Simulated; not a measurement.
`OC(=S)O[SiH3]` → C• + 4 H• + 2 O• + S• + Si•  (atomization)

Isolated molecules relaxed with PBE0-D4/def2-TZVP; ΔE leaves out vibrations. CCSD(T)/CBS adds triple-zeta CCSD(T) − MP2 to the extrapolated MP2 energy (def2 sets, frozen cores). This one scheme is used for every species, atoms too. Functionals use def2-TZVPP. Open shells (•) are unrestricted, without spin–orbit coupling. Spin–orbit coupling would lower the free atoms: a little for C, O, S, Si. Each species was taken in one conformer, which may not be the lowest.

```
             level  ΔE (kcal/mol)
              PBE0          783.6
CCSD(T)/def2-TZVPP          764.9
```

What does CCSD(T)/CBS give? (Best estimate.)

The program gave: +790.6 kcal/mol. The listed levels differ from it by -7.0, -25.7 kcal/mol.

Largest T1 diagnostic among the species: 0.016.

From PBE to PBE0 (25 % exact exchange), in def2-TZVPP and without D4, ΔE moves by −22.8 kcal/mol: exact exchange takes away binding that semilocal exchange gives to molecules. In def2-TZVPP, CCSD(T) changes the Hartree–Fock value by +227.1 kcal/mol (the triples alone add +17.1 kcal/mol) and MP2 changes it by +249.5 kcal/mol; breaking electron pairs costs correlation energy, which Hartree–Fock lacks. The D4 term adds +8.4 kcal/mol with B3LYP and +4.3 kcal/mol with PBE0; it sums over pairs of atoms, weighted by their polarisabilities, and B3LYP, whose exchange is more repulsive, gets the larger term.

B3LYP here is the variant with VWN-RPA as its local correlation; programs differ in this.

For atomizations the MP2-based limit and the directly extrapolated one differ by several kJ/mol either way, and by 10 to 25 for some Ge, Se and Sn compounds, so smaller differences from it don't rank the levels.

Wall-clock times of runs on species here (9 atoms): PBE0-D4/def2-TZVPP single point, 3.2 s; PBE0-D4/def2-TZVP relaxation, 32 s; CCSD(T)/def2-TZVPP single point, 2 min. They ran on 4 threads of Arm Neoverse V1. The hosts were shared with other jobs. The program was a development build.
